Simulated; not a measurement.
`BC(=C)Br` + `[CH3][SnH2][Cl]` → `B[CH2][SnH2][Cl]` + `C=CBr`  (formal exchange of groups at a B–C bond)

Calculated with an electronic-structure code (gas phase, PBE0-D4/def2-TZVP geometries, no zero-point term in ΔE). CBS: MP2 limit from def2 TZ/QZ plus the TZ coupled-cluster correction, frozen cores. Functionals use def2-TZVPP. B3LYP here is the variant with VWN-RPA as its local correlation; programs differ in this. def2 core potentials past Kr. For Br, Sn outer-core shells are correlated without core-valence functions, which leaves a few kJ/mol of doubt a bond. Scalar relativity is left out up to krypton. Each species was taken in one conformer, which may not be the lowest.

```csv
level,ΔE (kJ/mol),difference from CCSD(T)/CBS
PBE-D4,-2.5,-1.6
r2SCAN-D4,-1.1,-0.2
PBE0-D4,-1.8,-0.9
B3LYP-D4,2.8,3.7
ωB97X-V,2.0,2.9
ωB97M-V,-0.4,0.5
B2PLYP,2.7,3.6
PBE,-2.0,-1.1
r2SCAN,-0.9,0.0
PBE0,-1.3,-0.4
B3LYP,3.5,4.4
HF/def2-TZVPP,11.4,12.3
MP2/def2-TZVPP,-1.0,-0.1
SCS-MP2/def2-TZVPP,1.7,2.6
CCSD/def2-TZVPP,0.4,1.3
CCSD(T)/def2-TZVPP,-0.4,0.5
HF/def2-QZVPP,11.1,12.0
MP2/def2-QZVPP,-1.4,-0.5
SCS-MP2/def2-QZVPP,1.4,2.3
HF/CBS(def2),11.1,12.0
MP2/CBS(def2),-1.5,-0.6
CCSD/CBS(def2),-0.1,0.8
CCSD(T)/CBS,-0.9,0
```

Largest T1 diagnostic among the species: 0.012.

In def2-TZVPP, CCSD(T) changes the Hartree–Fock value by −11.8 kJ/mol (the triples alone add −0.8 kJ/mol) and MP2 changes it by −12.4 kJ/mol.

CCSD(T)/CBS has its own doubt, a few kJ/mol and more with outer-core shells, so smaller differences from it don't rank the levels.

Wall times of runs on species here (6 to 10 atoms): PBE-D4/def2-TZVPP single point (4 runs), 0.9 to 3.5 s each; r2SCAN-D4/def2-TZVPP single point (4 runs), 1.9 to 7.5 s each; MP2/def2-QZVPP single point (4 runs), 6 to 30 s each; CCSD(T)/def2-TZVPP single point (4 runs), 15 s to 2.7 min each. They ran on 2 to 4 threads of Arm Neoverse V1 or Arm Neoverse V2 (where recorded). Some hosts were shared with other jobs. The program was a development build.
